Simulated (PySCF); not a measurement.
Compound: PdCpBr(PH3), C₅H₈BrPPd (singlet state).
SMILES: `[PH3]->[Pd+]1234([Br])<-[cH]5[cH]->1[cH]->2[cH-]->3[cH]->45`

The closed-shell ground state was solved at several levels (PySCF, density fitting, gas phase). Geometry: PBE0-D3(BJ)/def2-SVP; no solvent, vibrations or thermal averaging. Atoms past krypton carry effective core potentials; spin–orbit coupling is left out.

```csv
level,basis functions,total energy (Eh),HOMO (eV),LUMO (eV),gap (eV),dipole (D)
KT2/pcSseg-1 (def2-TZVP on Pd),230,-3255.3986,-4.67,-3.23,1.44,4.32
PBE0/pcSseg-1 (def2-TZVP on Pd),230,-3237.8202,-5.73,-2.36,3.37,4.65
```

(1) What might CAM-B3LYP/def2-SVPD (263 basis functions) give for the same quantities?

(2) Over all these levels, which gives the widest orbital gap and which the narrowest?

(3) How far do the dipole and the HOMO energy spread over the levels?

Results:

(1) Total energy -3238.1923 Eh, HOMO -7.03 eV, LUMO -1.42 eV, gap 5.61 eV, dipole 4.87 D.

(2) CAM-B3LYP/def2-SVPD (range-separated hybrid) has the widest, 5.61 eV, and KT2/pcSseg-1 (def2-TZVP on Pd) (GGA) the narrowest, 1.44 eV. Functional and basis both differ between the two, so the spread mixes both effects.

(3) The dipole runs from 4.32 to 4.87 D (mean 4.62 D) and the HOMO from -7.03 to -4.67 eV.

Wall times with 16 atoms in the input: KT2/pcSseg-1 Pd:def2-TZVP NMR shielding, 2 min; PBE0/pcSseg-1 Pd:def2-TZVP NMR shielding, 2.2 min; TDDFT CAM-B3LYP/def2-SVPD, 12 min. They ran on one thread of Arm Neoverse N1. The times give a sense of scale, and aren't a controlled comparison. The hosts were shared with other jobs.
